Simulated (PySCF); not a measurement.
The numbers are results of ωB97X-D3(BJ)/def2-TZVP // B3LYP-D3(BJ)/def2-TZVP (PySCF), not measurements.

```python
import json, numpy as np
from pyscf import gto, dft
from fastk import lowrank_exchange
atoms = """
Cl     1.537021    -0.261797    -0.000005
B     -0.000376     0.525793    -0.000001
Cl    -1.536645    -0.263997     0.000006
"""
def scf(charge, spin, dm0=None):
    mol = gto.M(atom=atoms, basis='def2-tzvp', ecp={}, charge=charge, spin=spin, verbose=4, max_memory=3780)
    mf = dft.KS(mol, xc='wb97x-d3bj').density_fit(auxbasis="def2-universal-jkfit")
    mf.grids.level = 3
    mf.conv_tol = 1e-8
    mf.max_cycle = 60
    mf.kernel(dm0)
    if not mf.converged:
        mf = mf.newton().run(mf.mo_coeff, mf.mo_occ).undo_soscf()
    return mf
mf = scf(0, 1)
lowrank_exchange(mf)  # same exchange matrices as the stock routine, built faster for response steps
mo, _, stable, _ = mf.stability(return_status=True)
if not stable:
    mf.kernel(mf.make_rdm1(mo, mf.mo_occ))
e, occ = np.ravel(mf.mo_energy), np.ravel(mf.mo_occ)
ev = 27.211386245988
occupied, empty = np.sort(e[occ > 0]) * ev, np.sort(e[occ == 0]) * ev
print("highest occupied levels (eV):", np.round(occupied[-6:], 3))
print("lowest empty levels (eV):", np.round(empty[:6], 3))
res = dict(converged=bool(mf.converged), energy=mf.e_tot, dispersion=float(mf.get_dispersion()) if mf.do_disp() else 0.0, nlc=bool(mf.do_nlc()), nao=mf.mol.nao, cycles=mf.cycles,
           occupied=occupied[-8:].tolist(), empty=empty[:8].tolist(), dipole=mf.dip_moment().tolist(), s2=float(mf.spin_square()[0]),
           mulliken=mf.mulliken_pop(verbose=3)[1].tolist(), meta_lowdin=mf.mulliken_meta(verbose=3)[1].tolist())
res["spin_pop"] = mf.mulliken_spin_pop(verbose=3)[1].tolist()
json.dump(res, open("result.json", "w"))
```

Output (fastk is a local helper that only speeds up exchange builds; the second block of atomic charges is the meta-Löwdin one):

```
nuclear repulsion = 101.83415529153
number of shells = 37
number of NR pGTOs = 172
number of NR cGTOs = 105
basis = def2-tzvp
ecp = {}

******** <class 'pyscf.df.df_jk.DFUKS'> ********
method = DFUKS
initial guess = minao
damping factor = 0
level_shift factor = 0
DIIS = <class 'pyscf.scf.diis.CDIIS'>
diis_start_cycle = 1
diis_space = 8
diis_damp = 0
SCF conv_tol = 1e-08
SCF conv_tol_grad = None
SCF max_cycles = 60
direct_scf = False
number electrons alpha = 20  beta = 19
XC library pyscf.dft.libxc version 7.1.2
    S. Lehtola, C. Steigemann, M. J. T. Oliveira, and M. A. L. Marques,  SoftwareX 7, 1–5 (2018)
XC functionals = wb97x-d3bj
    N. Mardirossian and M. Head-Gordon,  Phys. Chem. Chem. Phys. 16, 9904–9924 (2014)
radial grids:
    Treutler-Ahlrichs [JCP 102, 346 (1995); DOI:10.1063/1.469408] (M4) radial grids

becke partition: Becke, JCP 88, 2547 (1988); DOI:10.1063/1.454033
grids dens level: 3
symmetrized grids: False
small_rho_cutoff = 0
tot grids = 51808
******** <class 'pyscf.df.df.DF'> ********
auxbasis = def2-universal-jkfit
Create RSH-DF object <pyscf.df.df.DF object at 0x1185fc2a9110> for omega=0.3
******** <class 'pyscf.df.df.DF'> ********
auxbasis = auxmol.basis = def2-universal-jkfit
Calc dispersion correction with DFTD3.
Parameters: xc=wb97x, version=d3bj, atm=False
init E= -945.626602499927
  alpha nocc = 20  HOMO = -0.137524188283525  LUMO = -0.0149306093137938
  beta  nocc = 19  HOMO = -0.423470110639969  LUMO = -0.137524188283525

WARN: HOMO -0.137524188283525 >= LUMO -0.137524188283525

cycle= 1 E= -945.257961845499  delta_E= 0.369  |g|= 0.251  |ddm|= 1.26
  alpha nocc = 20  HOMO = -0.355308476713624  LUMO = -0.0249296431239543
  beta  nocc = 19  HOMO = -0.437881929854224  LUMO = -0.0771444709739235
  HOMO = -0.355308476714  LUMO = -0.0771444709739  gap/eV = 7.56923
cycle= 2 E= -945.280289731048  delta_E= -0.0223  |g|= 0.23  |ddm|= 0.552
  alpha nocc = 20  HOMO = -0.317126855681806  LUMO = 0.0252376392927367
  beta  nocc = 19  HOMO = -0.44454290442294  LUMO = -0.0233183118102218
  HOMO = -0.317126855682  LUMO = -0.0233183118102  gap/eV = 7.99494
cycle= 3 E= -945.30823199355  delta_E= -0.0279  |g|= 0.026  |ddm|= 0.152
  alpha nocc = 20  HOMO = -0.318572619089053  LUMO = 0.0311741913112726
  beta  nocc = 19  HOMO = -0.442026205517118  LUMO = -0.0150051782545582
  HOMO = -0.318572619089  LUMO = -0.0150051782546  gap/eV = 8.26049
cycle= 4 E= -945.30947849169  delta_E= -0.00125  |g|= 0.0109  |ddm|= 0.0831
  alpha nocc = 20  HOMO = -0.321810620822415  LUMO = 0.0309579345801261
  beta  nocc = 19  HOMO = -0.442375484683461  LUMO = -0.0140185828607073
  HOMO = -0.321810620822  LUMO = -0.0140185828607  gap/eV = 8.37545
cycle= 5 E= -945.309784909347  delta_E= -0.000306  |g|= 0.00346  |ddm|= 0.05
  alpha nocc = 20  HOMO = -0.321992323835278  LUMO = 0.0309576125361346
  beta  nocc = 19  HOMO = -0.442045512963198  LUMO = -0.0141661040344943
  HOMO = -0.321992323835  LUMO = -0.0141661040345  gap/eV = 8.37638
cycle= 6 E= -945.309816168084  delta_E= -3.13e-05  |g|= 0.00126  |ddm|= 0.0143
  alpha nocc = 20  HOMO = -0.322007524319641  LUMO = 0.0309931070938596
  beta  nocc = 19  HOMO = -0.442302507285056  LUMO = -0.0140724770129097
  HOMO = -0.32200752432  LUMO = -0.0140724770129  gap/eV = 8.37934
cycle= 7 E= -945.30981952652  delta_E= -3.36e-06  |g|= 0.000336  |ddm|= 0.00451
  alpha nocc = 20  HOMO = -0.321994902486498  LUMO = 0.0310915757571024
  beta  nocc = 19  HOMO = -0.442234852250818  LUMO = -0.0139814001507261
  HOMO = -0.321994902486  LUMO = -0.0139814001507  gap/eV = 8.38147
cycle= 8 E= -945.309819705626  delta_E= -1.79e-07  |g|= 8.34e-05  |ddm|= 0.000893
  alpha nocc = 20  HOMO = -0.321992162841006  LUMO = 0.0310840423303205
  beta  nocc = 19  HOMO = -0.442242319680754  LUMO = -0.0139953833837545
  HOMO = -0.321992162841  LUMO = -0.0139953833838  gap/eV = 8.38102
cycle= 9 E= -945.309819716433  delta_E= -1.08e-08  |g|= 2.18e-05  |ddm|= 0.000183
  alpha nocc = 20  HOMO = -0.32199275173889  LUMO = 0.0310823168051009
  beta  nocc = 19  HOMO = -0.442244607554035  LUMO = -0.0140005603853446
  HOMO = -0.321992751739  LUMO = -0.0140005603853  gap/eV = 8.38089
cycle= 10 E= -945.3098197172  delta_E= -7.67e-10  |g|= 7.59e-06  |ddm|= 5.29e-05
  alpha nocc = 20  HOMO = -0.321992039153955  LUMO = 0.0310830516244494
  beta  nocc = 19  HOMO = -0.442243733691771  LUMO = -0.0139999350830031
  HOMO = -0.321992039154  LUMO = -0.013999935083  gap/eV = 8.38089
Extra cycle  E= -945.309819717275  delta_E= -7.55e-11  |g|= 3.58e-06  |ddm|= 1.6e-05
converged SCF energy = -945.309819717275  <S^2> = 0.75236446  2S+1 = 2.0023631
uhf_internal: lowest eigs of H = [0.16515916 0.4112536  0.43052413]
<class 'pyscf.df.df_jk.DFUKS'> wavefunction is stable in the internal stability analysis
highest occupied levels (eV): [-13.42  -12.423 -12.416 -12.219 -12.034  -8.762]
lowest empty levels (eV): [-0.381  0.318  0.846  3.457  3.671  4.04 ]
Calc dispersion correction with DFTD3.
Parameters: xc=wb97x, version=d3bj, atm=False
Dipole moment(X, Y, Z, Debye):  0.00021, -0.28141,  0.00000
 ** Mulliken atomic charges   ( Nelec_alpha | Nelec_beta ) **
charge of  0Cl =     -0.06565  (     8.56493      8.50072 )
charge of  1B =      0.13131  (     2.87013      1.99856 )
charge of  2Cl =     -0.06566  (     8.56493      8.50072 )
 ** Mulliken pop alpha/beta on meta-lowdin orthogonal AOs **
 ** Mulliken atomic charges   ( Nelec_alpha | Nelec_beta ) **
charge of  0Cl =     -0.00195  (     8.53482      8.46713 )
charge of  1B =      0.00391  (     2.93036      2.06573 )
charge of  2Cl =     -0.00196  (     8.53482      8.46713 )
 ** Mulliken Spin Density (per atom)  **
spin density of  0 Cl =      0.06421
spin density of  1 B =      0.87157
spin density of  2 Cl =      0.06421
```

Cost: about 50 core-seconds (a rough figure).
